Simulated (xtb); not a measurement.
C$_{6}$H$_{13}$ (SMILES [CH2]CCCCC), doublet, at a GFN2-xTB geometry. Base run: GFN2-xTB (xtb).

Geometry (Å):
```xyz
19

C     -2.9843    -0.6604    -0.0497
C     -1.5860    -0.5192     0.3808
C     -0.8569     0.6036    -0.4007
C      0.5707     0.8412     0.0871
C      1.5200    -0.3182    -0.2073
C      2.9540     0.0203     0.1827
H     -3.2226    -1.2016    -0.9451
H     -3.7606    -0.0815     0.4117
H     -1.5379    -0.2725     1.4443
H     -1.0463    -1.4535     0.2093
H     -0.8455     0.3454    -1.4614
H     -1.4304     1.5262    -0.2878
H      0.5592     1.0350     1.1625
H      0.9553     1.7393    -0.4043
H      1.4804    -0.5539    -1.2733
H      1.2027    -1.2055     0.3432
H      3.6159    -0.8171    -0.0258
H      3.0160     0.2504     1.2443
H      3.3085     0.8847    -0.3749
```
Charge 0, spin multiplicity 2.
All else is at xtb's defaults.
Base energy -19.39211 Eh.

The base run was repeated with changes; each row names its change, and settings that it needs were set with it.

```
change          ΔE vs base (kJ/mol)  dipole (D)  G_solv (kcal/mol)  SCF cycles
--------------  -------------------  ----------  -----------------  ----------
base                           0.00        0.69                  -           9
acc = 30                       0.00        0.69                  -           7
acc = 0.0001                   0.00        0.69                  -          16
etemp = 1000                   0.00        0.69                  -           9
alpb = thf                   -22.40        0.76              -5.37           9
etemp = 3000                  -0.18        0.72                  -           9
alpb = toluene               -21.42        0.74              -5.12           9
```

ALPB and GBSA are two models with their own fitted parameters for each solvent, which aren't always the measured dielectric constant.
